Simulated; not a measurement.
Consider the redistribution: `N[BH][Al]([Cl])[Cl]` + `C[Se]CN` → `C[Se][Al]([Cl])[Cl]` + `NBCN`.

Program: an electronic-structure code. Geometries: PBE0-D4/def2-TZVP. ΔE: electronic, gas phase. CCSD(T)/CBS is the MP2 limit (def2-TZVPP, def2-QZVPP) plus CCSD(T) − MP2 in def2-TZVPP, frozen cores. DFT in def2-TZVPP. B3LYP here is the variant with VWN-RPA as its local correlation; programs differ in this. For Se outer-core shells are correlated without core-valence functions, which leaves a few kJ/mol of doubt a bond. Scalar relativity is left out up to krypton. Each species was taken in one conformer, which may not be the lowest.

```
             level  ΔE (kcal/mol)  difference from CCSD(T)/CBS
            PBE-D4          -30.7                          4.2
         r2SCAN-D4          -34.2                          0.7
           PBE0-D4          -33.5                          1.4
          B3LYP-D4          -33.2                          1.7
           ωB97X-V          -33.8                          1.1
           ωB97M-V          -34.7                          0.2
            B2PLYP          -34.0                          0.9
               PBE          -30.7                          4.2
            r2SCAN          -34.2                          0.7
              PBE0          -33.4                          1.5
             B3LYP          -33.1                          1.8
     HF/def2-TZVPP          -38.3                         -3.4
    MP2/def2-TZVPP          -35.3                         -0.4
SCS-MP2/def2-TZVPP          -34.5                          0.4
   CCSD/def2-TZVPP          -34.5                          0.4
CCSD(T)/def2-TZVPP          -33.6                          1.3
     HF/def2-QZVPP          -38.4                         -3.5
    MP2/def2-QZVPP          -36.1                         -1.2
SCS-MP2/def2-QZVPP          -35.3                         -0.4
      HF/CBS(def2)          -38.5                         -3.6
     MP2/CBS(def2)          -36.6                         -1.7
    CCSD/CBS(def2)          -35.8                         -0.9
       CCSD(T)/CBS          -34.9                            0
```

Largest T1 diagnostic among the species: 0.012.

From PBE to PBE0 (25 % exact exchange), in def2-TZVPP and without D4, ΔE moves by −2.7 kcal/mol. In def2-TZVPP, CCSD(T) changes the Hartree–Fock value by +4.7 kcal/mol (the triples alone add +0.9 kcal/mol) and MP2 changes it by +3.1 kcal/mol.

CCSD(T)/CBS has its own doubt, a few kJ/mol and more with outer-core shells, so smaller differences from it don't rank the levels.

Wall-clock times of runs on species here (8 to 11 atoms): PBE-D4/def2-TZVPP single point (4 runs), 1 to 3.6 s each; r2SCAN-D4/def2-TZVPP single point (4 runs), 1.6 to 7.5 s each; wB97X-V/def2-TZVPP single point (4 runs), 2.7 to 12 s each; wB97M-V/def2-TZVPP single point (4 runs), 3.8 to 17 s each; PBE0-D4/def2-TZVP relaxation (4 runs), 12 to 65 s each; PBE0-D4/def2-TZVP vibrational analysis (3 runs), 2.8 to 2.9 min each. They ran on 2 to 4 threads of various AMD EPYC, Arm Neoverse and Intel Xeon processors. The hosts were shared, and the program was a development build.
